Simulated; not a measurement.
Sg3+, 103 electrons, occupied as [Rn] 5f14 6d3 (the NIST ground configuration). Calculated with a radial shooting solver on a logarithmic mesh with Libxc functionals: Dirac Kohn-Sham, OLYP, spin-unpolarised, spherical densities, finite nucleus; open shells fill j = l - 1/2 first; Fermi nuclear charge, rms radius 5.97 fm (estimated from 0.836 A^(1/3) + 0.57 fm).

Radial electron density D(r) = 4 pi r^2 rho(r):

r (bohr)  D(r) (e/bohr)
0.001597          83.83
0.002165          109.8
0.002934          137.5
0.003976          162.8
0.005388          179.1
0.007303          181.0
0.009897          169.0
0.01341           155.9
0.01818           161.9
0.02464           191.3
0.03339           212.3
0.04525           193.5
0.06084           174.7
0.08245           202.9
0.1117            202.7
0.1514            149.1
0.2053            157.5
0.2782            143.3
0.377             75.07
0.5109            63.08
0.6925            52.56
0.9385            30.42
1.272             16.11
1.724             6.634
2.336             1.881
3.166            0.3760
4.291           0.04348
5.815          0.001604

D(r) has 5 maxima, at r = 0.00648, 0.0339, 0.0968, 0.231, 0.528 bohr, and minima at 0.0146, 0.0594, 0.168, 0.464 bohr, inside which lie 2.18, 10.66, 30.40, 63.67 electrons.

Cost: the calculation behind this took 0.27 s on one thread (processor not recorded).
